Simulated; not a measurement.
The same path of CH6B2S (10 atoms, charge 0, multiplicity 1) was run twice with different band settings. The coordinate that changes most is the dihedral H8–C2–B3–S4.

All numbers below come from an electronic-structure code, RKS B3LYP/def2-SVP.

Relaxed end points:

```xyz
10
Properties=species:S:1:pos:R:3
B -0.786 1.302 -0.084
C -0.377 -0.029 0.617
B 1.020 -0.443 0.021
S 1.314 -1.811 -1.095
H -1.663 1.329 -0.915
H -0.202 2.329 0.168
H -0.161 0.203 1.679
H -1.131 -0.826 0.534
H 2.020 0.182 0.274
H 0.049 -2.289 -1.196
```

```xyz
10
Properties=species:S:1:pos:R:3
B -0.788 1.294 -0.085
C -0.631 -0.209 0.296
B 0.547 -0.772 -0.583
S 2.185 -1.186 0.010
H -1.239 1.608 -1.161
H -0.430 2.171 0.666
H -0.479 -0.379 1.373
H -1.527 -0.749 -0.068
H 0.421 -0.940 -1.770
H 2.025 -0.890 1.324
```

Common settings: movable images 5; climbing image yes; optimiser quadratic models (default); start path IDPP; force threshold 0.03 eV/Å; iteration limit 60; end points relaxed.

| run | spring |
| --- | --- |
| 1 | 5.0 eV/Å² |
| 2 | 50.0 eV/Å² |

Task: What does each run give, and how far can it be trusted?

Result: Run 1: converged after 6 iterations, highest image 0.100 eV above the first end. A vibrational analysis at the climbing image gives one clearly imaginary mode, 101i cm⁻¹: a first-order saddle point.
Run 2: converged after 6 iterations, highest image 0.100 eV above the first end. Another band between the same ends (5 images) ends at a top of the same energy, where a vibrational analysis finds 1 clearly imaginary mode.

Wall times: B3LYP/def2-SVP relaxation (2 runs, 10 atoms), 73 to 95 s each; B3LYP/def2-SVP path search (2 runs, 10 atoms), 1.8 min each; B3LYP/def2-SVP vibrational analysis, 2 min. They ran on one thread of Arm Neoverse V2. Launch command: `dft run input.yaml --threads 1 --pin off --max-ram 2048MiB --backend cpu --events-out ev --progress --plain --runs-dir out`. Each time covers all that its run computed. The hosts were shared with other jobs. The program was a development build.
